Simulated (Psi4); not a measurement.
Conformational energy of SMILES CC(C)(C)c1cccc(C=O)c1 (C11H14O). Scanned: dihedral C8–C9–C10–O11; all other coordinates were relaxed at GFN2-xTB. Points at φ and −φ are mirror images.

Geometry of the scan point at -90° (Å):
```
26

C     -1.6975    -0.9559     1.2243
C     -1.4141    -0.2339    -0.1006
C     -2.4711     0.8586    -0.2840
C     -1.5368    -1.2208    -1.2699
C      0.0015     0.3213    -0.0702
C      0.2889     1.6741    -0.2062
C      1.5950     2.1343    -0.1791
C      2.6487     1.2566    -0.0124
C      2.3805    -0.0991     0.1283
C      3.4930    -1.0655     0.3204
O      4.0866    -1.6355    -0.5506
C      1.0709    -0.5541     0.0984
H     -2.7152    -1.3399     1.2295
H     -1.0196    -1.7912     1.3755
H     -1.5841    -0.2681     2.0598
H     -2.3319     1.3843    -1.2257
H     -3.4601     0.4053    -0.2967
H     -2.4412     1.5746     0.5340
H     -2.5491    -1.6160    -1.3205
H     -1.3143    -0.7198    -2.2096
H     -0.8510    -2.0560    -1.1596
H     -0.5031     2.3925    -0.3383
H      1.7911     3.1905    -0.2911
H      3.6681     1.6119     0.0044
H      3.7508    -1.2328     1.3904
H      0.8967    -1.6145     0.2039
```

Calculation: Psi4 1.11 with B3LYP-D3(BJ)/def2-SVP // GFN2-xTB.

Scanned values (°): -150, -120, -90, -60, -30, 0, 30, 60, 90, 120, 150, 180.

### Question
Locate the minima and the barriers on this grid.

### Answer
Lower than their neighbours: 0° (0.3 kcal/mol), 180° (0.0 kcal/mol). Higher than their neighbours: -90° (10.4 kcal/mol), 90° (10.4 kcal/mol). The whole profile spans 10.4 kcal/mol.
